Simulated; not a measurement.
Results at the PBE0-D4/def2-TZVP geometry: HOMO energy (B3LYP/def2-TZVPP) -6.19 eV; size of the dipole moment (ωB97M-V/def2-TZVPP) 4.05 D; LUMO energy (PBE/def2-TZVPP) -0.23 eV.

Each molecule was computed in one conformer, which needn't be the lowest.

**Question.** Which molecule gave them?
A. `FC(F)(F)Cc1ccccc1`
B. `N#CC=C=O`
C. `CCCS(=O)CCC`
D. `CC/C=C/CC`

**Answer.** C. The others give `CC/C=C/CC`: -6.72, 0.02, -0.44; `FC(F)(F)Cc1ccccc1`: -7.22, 2.27, -1.42; `N#CC=C=O`: -7.68, 3.72, -3.31.

B3LYP here is the variant with VWN-RPA as its local correlation; programs differ in this.

Wall time of a run on species here: PBE0-D4/def2-TZVP vibrational analysis, 32 s. It ran on 4 threads of Arm Neoverse V1. Shared host; development build.
